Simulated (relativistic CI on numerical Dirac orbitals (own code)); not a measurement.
**Forbidden lines of Md LX**

These numbers are calculated, not measured: Dirac-Coulomb-Breit CI, orbitals from a KLI potential per configuration, model QED (radiative potential, 1s self-energy scaled to tabulated hydrogen-like ionisation energies), unscaled Slater integrals (own radial code, finite nucleus).

Configuration list (outside the closed core [Ar] 3d10): 4s2 4p6 4d6, 4s2 4p6 4d5 4f, 4s2 4p5 4d7, 4s2 4p4 4d8, 4s 4p6 4d7, 4s 4p6 4d6 4f, 4p6 4d8, 4s2 4p6 4d5 5s, 4s 4p5 4d8, 4s2 4p6 4d5 5d, 4s2 4p4 4d7 5s, 4s2 4p6 4d4 5s2, 4s2 4p6 4d5 6s, 4s 4p6 4d6 5s, 4p6 4d7 5s, 4s 4p6 4d5 5s2. Levels of other configurations are missing.

```tsv
λ vac (nm)	Lower	Upper	Type	A (s⁻¹)	E lower (eV)	E upper (eV)
12.618	4s2 4p6 4d6 3F_4 [1]	4s2 4p6 4d6 3D_3 [10]	M1	1.89e+06	0.000	98.263
12.665	4s2 4p6 4d6 3G_5 [7]	4s2 4p6 4d6 1G_4 [24]	M1	4.12e+06	93.274	191.168
12.940	4s2 4p6 4d6 5D_3 [4]	4s2 4p6 4d6 5D_3 [19]	M1	5.21e+06	87.184	182.996
13.016	4s2 4p6 4d6 5D_4 [5]	4s2 4p6 4d6 5D_3 [19]	M1	4.25e+06	87.738	182.996
13.174	4s2 4p6 4d6 3G_5 [7]	4s2 4p6 4d6 1I_6 [21]	M1	1.33e+06	93.274	187.385
13.207	4s2 4p6 4d6 5D_4 [5]	4s2 4p6 4d6 3H_4 [18]	M1	1.04e+07	87.738	181.617
13.243	4s2 4p6 4d6 3H_6 [8]	4s2 4p6 4d6 1I_6 [21]	M1	3.10e+06	93.765	187.385
13.293	4s2 4p6 4d6 3F_4 [1]	4s2 4p6 4d6 3G_5 [7]	M1	1.64e+06	0.000	93.274
13.429	4s2 4p6 4d6 3P_2 [2]	4s2 4p6 4d6 3F_2 [9]	M1	4.73e+06	4.619	96.946
13.540	4s2 4p6 4d6 3G_5 [7]	4s2 4p6 4d6 3H_5 [20]	M1	2.09e+06	93.274	184.845
13.613	4s2 4p6 4d6 3H_6 [8]	4s2 4p6 4d6 3H_5 [20]	M1	4.11e+06	93.765	184.845
13.708	4s2 4p6 4d6 3D_3 [10]	4s2 4p6 4d6 3F_3 [22]	M1	3.47e+06	98.263	188.713
13.725	4s2 4p6 4d6 5D_3 [4]	4s2 4p6 4d6 5D_2 [16]	M1	1.24e+07	87.184	177.517
13.947	4s2 4p6 4d6 5D_1 [6]	4s2 4p6 4d6 5D_0 [17]	M1	1.85e+07	89.985	178.884
14.034	4s2 4p6 4d6 3G_5 [7]	4s2 4p6 4d6 3H_4 [18]	M1	1.87e+06	93.274	181.617
14.131	4s2 4p6 4d6 3F_4 [1]	4s2 4p6 4d6 5D_4 [5]	M1	7.47e+06	0.000	87.738
14.165	4s2 4p6 4d6 5D_1 [6]	4s2 4p6 4d6 5D_2 [16]	M1	4.06e+06	89.985	177.517
14.221	4s2 4p6 4d6 3F_4 [1]	4s2 4p6 4d6 5D_3 [4]	M1	6.32e+06	0.000	87.184
14.524	4s2 4p6 4d6 3P_2 [2]	4s2 4p6 4d6 5D_1 [6]	M1	8.59e+06	4.619	89.985
15.017	4s2 4p6 4d6 3P_2 [2]	4s2 4p6 4d6 5D_3 [4]	M1	2.30e+06	4.619	87.184
```

Terms are leading LS components. Brackets give the number of a level in order of energy, since labels repeat. The list gives strong lines, with weight on those to low levels, among the lowest 200 of 2774 levels, so that lines to higher ones, which can be the strongest, are missing. Levels whose partners in the same complex of configurations lie outside the list can be far off, and so can their lines. Rates are taken at the computed energies, electric ones in the length gauge.

At this charge energies of transitions that change n are usually good to better than 1 %, and those within a shell (Δn = 0) to a few per cent.

LS names give the leading component of a level, which can be under half, so a name can repeat, a term be missing and a line seem to break the LS rules.

The run behind this took 1.8 s (wall time) on one thread (processor not recorded).
